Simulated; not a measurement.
Species: Lr LXXXVI. Configuration: [Ar]. Calculated with a radial shooting solver on a logarithmic mesh with Libxc functionals: scalar-relativistic Kohn-Sham, r2SCAN, spin-polarised, spherical densities, finite nucleus; meta-GGA in the generalised Kohn-Sham scheme; Fermi nuclear charge, rms radius 5.95 fm (estimated from 0.836 A^(1/3) + 0.57 fm).

Normalised radial functions P(r) = r R(r), r in bohr:

r,3s
0.0006734,0.6773
0.0009274,0.8108
0.001277,0.9557
0.001759,1.1027
0.002422,1.2340
0.003336,1.3192
0.004593,1.3122
0.006326,1.1504
0.008711,0.7657
0.012,0.1165
0.01639,-0.7258
0.02257,-1.5838
0.03108,-1.9884
0.0428,-1.4041
0.05895,0.3197
0.08118,2.3906
0.1118,3.3117
0.154,2.4414
0.212,0.9579
0.292,0.1725
0.4021,0.0111

3s: eigenvalue -14878.5 eV, 2 radial nodes at r = 0.0126, 0.0561 bohr, <r> = 0.118 bohr, 90 % of the charge inside 0.173 bohr.

Time and hardware: the run behind this took 0.09 s of wall time on one thread (processor not recorded).
